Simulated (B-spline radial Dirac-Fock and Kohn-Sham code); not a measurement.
**Md³⁸⁺: scattering cross sections and density moments**

System: mendelevium as Md³⁸⁺, [Kr] 4d10 4f14 5s2 5p1.

Input file task.json (cfg lists n, l and occupation; rrms is the nuclear radius in fm):

```json
{"items": [{
  "Z": 101,
  "q": 38,
  "cfg": [[1, 0, 2], [2, 0, 2], [2, 1, 6], [3, 0, 2], [3, 1, 6], [3, 2, 10], [4, 0, 2], [4, 1, 6], [4, 2, 10], [4, 3, 14], [5, 0, 2], [5, 1, 1]],
  "A": 258,
  "rrms": 5.8921,
  "do": ["scatter"],
  "s": [0.0, 0.05, 0.1, 0.15, 0.2, 0.25, 0.3, 0.35, 0.4, 0.45, 0.5, 0.6, 0.7, 0.8, 0.9, 1.0, 1.1, 1.2, 1.4, 1.6, 1.8, 2.0, 2.5, 3.0, 3.5, 4.0, 5.0, 6.0],
  "pz": [0, 0.1, 0.14, 0.21, 0.3, 0.42, 0.61, 0.88, 1.3, 1.8, 2.6, 3.7, 5.3, 7.7, 11.0, 16.0, 23.0, 33.0, 47.0, 67.0, 97.0],
  "hv_scatter": [1000, 5000, 8047.8, 10000, 30000, 50000, 200000, 500000]
}]}
```

Command: `python xray_run.py task.json out`

Level of theory: Dirac-Fock densities; a B-spline atomic structure program.

| Quantity | Value |
| --- | --- |
| Sum of ⟨r⟩ | 13.63 bohr |
| Sum of ⟨r²⟩ | 4.441 bohr² |
| Sum of ⟨1/r⟩ | 890.15 per bohr |
| Langevin diamagnetic susceptibility | -3.52 × 10⁻⁶ cm³/mol |
| Lamb shielding (α²/3)Σ⟨1/r⟩ | 15800 ppm |

Coherent scattering is the Thomson cross section weighted by f₀², without anomalous dispersion; incoherent scattering is Klein-Nishina weighted by S. The Lamb formula is the non-relativistic shielding expression. Electron correlation is left out. A dash stands where the photon energy is too low for the impulse approximation behind that column.

```
hν (keV)  coherent (b)  incoherent (b)  incoherent per electron (b)
       1          2631               –                            –
       5          2434               –                            –
  8.0478          2163           2.949                       0.0468
      10          1969           4.074                       0.0647
      30         696.1           13.34                        0.212
      50         350.3           18.45                        0.293
     200         36.64           22.02                        0.350
     500         6.987           17.30                        0.275
```

Incoherent scattering overtakes coherent scattering between 200 and 500 keV.

Values without a named source are computed, but for edge energies of neutral atoms, which are taken from tables.
